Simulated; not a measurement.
`B[SiH](S)[SiH2]C` + `C=C(N)O` → `C[SiH2][SiH2]S` + `BOC(=C)N`  (formal exchange of groups at the Si–B bond)

Computed with an electronic-structure code on PBE0-D4/def2-TZVP structures; ΔE is electronic, products minus reactants. CCSD(T)/CBS is the MP2 limit (def2-TZVPP, def2-QZVPP) plus CCSD(T) − MP2 in def2-TZVPP, frozen cores. Functionals use def2-TZVPP. B3LYP here is the variant with VWN-RPA as its local correlation; programs differ in this. One conformer a species, not always the lowest.

`B[SiH](S)[SiH2]C`:

Cartesian coordinates in Å:
```
B -0.371 1.906 1.341
Si -0.892 -0.005 1.179
S -2.672 -0.368 0.009
Si 0.937 -1.051 0.113
C 0.954 -0.596 -1.706
H -0.601 2.687 0.464
H 0.289 2.279 2.266
H -1.155 -0.688 2.475
H -2.353 0.528 -0.940
H 0.778 -2.523 0.282
H 2.220 -0.653 0.762
H 1.760 -1.117 -2.228
H 1.099 0.478 -1.842
H 0.007 -0.877 -2.174
```

`C=C(N)O`:

Cartesian coordinates in Å:
```
C 0.729 0.889 0.342
C -0.161 -0.077 0.086
N 0.075 -1.234 -0.620
O -1.437 -0.077 0.541
H 1.728 0.847 -0.067
H 0.479 1.716 0.992
H -0.733 -1.588 -1.107
H 0.907 -1.220 -1.185
H -1.587 0.744 1.017
```

`C[SiH2][SiH2]S`:

```xyz
12

C     1.144    0.758    1.258
Si   -0.307   -0.379    0.925
Si   -0.419   -0.911   -1.350
S    -0.593    0.901   -2.496
H     2.087    0.254    1.039
H     1.159    1.076    2.302
H     1.080    1.647    0.626
H    -1.590    0.293    1.283
H    -0.210   -1.625    1.738
H     0.849   -1.515   -1.841
H    -1.532   -1.851   -1.657
H    -1.668    1.353   -1.828
```

`BOC(=C)N`:

```xyz
11

B    -1.851   -0.630    0.125
O    -0.769   -0.107    0.735
C     0.456    0.162    0.188
C     1.342    0.816    0.938
N     0.673   -0.356   -1.071
H    -2.812   -0.787    0.817
H    -1.865   -0.904   -1.043
H     2.317    1.071    0.549
H     1.095    1.075    1.956
H    -0.114   -0.305   -1.699
H     1.528   -0.034   -1.495
```

| level | ΔE (kJ/mol) | difference from CCSD(T)/CBS |
| --- | --- | --- |
| PBE-D4 | -133.3 | 8.4 |
| r2SCAN-D4 | -138.0 | 3.7 |
| PBE0-D4 | -133.2 | 8.5 |
| B3LYP-D4 | -145.6 | -3.9 |
| ωB97X-V | -139.3 | 2.4 |
| ωB97M-V | -143.5 | -1.8 |
| B2PLYP | -148.3 | -6.6 |
| PBE | -135.0 | 6.7 |
| r2SCAN | -138.5 | 3.2 |
| PBE0 | -134.9 | 6.8 |
| B3LYP | -148.2 | -6.5 |
| HF/def2-TZVPP | -148.5 | -6.8 |
| MP2/def2-TZVPP | -145.9 | -4.2 |
| SCS-MP2/def2-TZVPP | -147.6 | -5.9 |
| CCSD/def2-TZVPP | -143.0 | -1.3 |
| CCSD(T)/def2-TZVPP | -143.4 | -1.7 |
| HF/def2-QZVPP | -149.6 | -7.9 |
| MP2/def2-QZVPP | -145.3 | -3.6 |
| SCS-MP2/def2-QZVPP | -147.0 | -5.3 |
| HF/CBS(def2) | -149.8 | -8.1 |
| MP2/CBS(def2) | -144.2 | -2.5 |
| CCSD/CBS(def2) | -141.3 | 0.4 |
| CCSD(T)/CBS | -141.7 | 0 |

Largest T1 diagnostic among the species: 0.014.

CCSD(T)/CBS has its own doubt, a few kJ/mol and more with outer-core shells, so smaller differences from it don't rank the levels.

Wall times of runs on species here (9 to 14 atoms): PBE-D4/def2-TZVPP single point (4 runs), 2 to 4.2 s each; B3LYP-D4/def2-TZVPP single point (4 runs), 3.4 to 9.5 s each; wB97X-V/def2-TZVPP single point (4 runs), 6 to 14 s each; wB97M-V/def2-TZVPP single point (4 runs), 8.5 to 22 s each; PBE0-D4/def2-TZVP relaxation (4 runs), 31 to 64 s each; PBE0-D4/def2-TZVP vibrational analysis (2 runs), 2.6 min each. They ran on 2 to 4 threads of Arm Neoverse N1 or Arm Neoverse V1. The hosts were shared with other jobs. The program was a development build.
